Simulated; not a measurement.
Reaction (redistribution): `[F][Sn]([F])([F])[GeH3]` + `O=C=N[SiH2]Cl` → `O=C=[N][Sn]([F])([F])[F]` + `Cl[SiH2][GeH3]`

Computed with an electronic-structure code on PBE0-D4/def2-TZVP structures; ΔE is electronic, products minus reactants. CCSD(T)/CBS adds triple-zeta CCSD(T) − MP2 to the extrapolated MP2 energy (def2 sets, frozen cores). This one scheme is used for every species. DFT in def2-TZVPP. B3LYP here is the variant with VWN-RPA as its local correlation; programs differ in this. Elements past krypton have def2 core potentials. For Ge, Sn outer-core shells are correlated without core-valence functions, which leaves a few kJ/mol of doubt a bond. Scalar relativity is left out up to krypton. Each species was taken in one conformer, which may not be the lowest.

`[F][Sn]([F])([F])[GeH3]`:

Z-matrix (Å, degrees):
```
Sn
F 1 1.903
F 1 1.903 2 103.4
F 1 1.903 2 103.4 3 107.5
Ge 1 2.595 2 115.0 3 -126.2
H 5 1.528 1 106.4 2 60.4
H 5 1.528 1 106.4 2 -59.6
H 5 1.528 1 106.4 2 -179.6
```

`O=C=N[SiH2]Cl`:

Cartesian coordinates in Å:
```
O -2.175 -0.255 2.032
C -1.235 -0.072 1.375
N -0.244 0.138 0.737
Si 0.769 0.119 -0.627
Cl -0.178 -0.777 -2.205
H 1.084 1.510 -1.003
H 1.979 -0.662 -0.308
```

`O=C=[N][Sn]([F])([F])[F]`:

Cartesian coordinates in Å:
```
O 2.880 -0.230 -0.960
C 1.749 -0.407 -0.786
N 0.573 -0.668 -0.662
Sn -0.908 0.130 0.347
F -1.294 1.880 -0.231
F -0.549 0.205 2.194
F -2.451 -0.910 0.099
```

`Cl[SiH2][GeH3]`:

```xyz
8

Cl   -0.995    0.659    2.338
Si    0.010   -0.568    1.020
Ge    0.069    0.470   -1.118
H     1.376   -0.787    1.556
H    -0.707   -1.867    0.974
H    -1.362    0.698   -1.630
H     0.819   -0.428   -2.116
H     0.790    1.823   -1.024
```

CCSD(T)/CBS gives +29.3 kcal/mol.

(1) Another level gave +29.6 kcal/mol. Which?
A. revPBE/def2-TZVPP
B. B3LYP/def2-TZVPP
C. ωB97M-V/def2-TZVPP
D. CCSD(T)/def2-TZVPP

Largest T1 diagnostic among the species: 0.016.

Results:

(1) A. revPBE 29.6, B3LYP 33.1, ωB97M-V 31.0, CCSD(T)/def2-TZVPP 27.8 kcal/mol.

Leaving LDA and LC-ωPBE aside and taking each functional with its dispersion term where it has one, the values, not all of them listed here, spread over 4.3 kcal/mol, from B97M-V to B3LYP-D4. LDA lies +2.2 kcal/mol from PBE without D4.

CCSD(T)/CBS has its own doubt, a few kJ/mol and more with outer-core shells, so smaller differences from it don't rank the levels.

Wall times of runs on species here (7 to 8 atoms): LC-wPBE/def2-TZVPP single point (2 runs), 2.5 to 4.5 s each on 2 to 4 threads; PBE0-D4/def2-TZVPP single point (4 runs), 2.8 to 5.5 s each on 2 to 4 threads; B97M-V/def2-TZVPP single point (4 runs), 6.5 to 11 s each on 2 to 4 threads; wB97M-V/def2-TZVPP single point (4 runs), 6.5 to 15 s each on 2 to 4 threads; CCSD(T)/def2-TZVPP single point (4 runs), 11 s to 5.9 min each on 2 to 4 threads, plus one NVIDIA H100 GPU for one of the runs; PBE0-D4/def2-TZVP vibrational analysis (4 runs), 89 s to 3 min each on 2 to 4 threads. The processor was Arm Neoverse V2 (where recorded). Some hosts and some GPUs were shared with other jobs. The program was a development build.
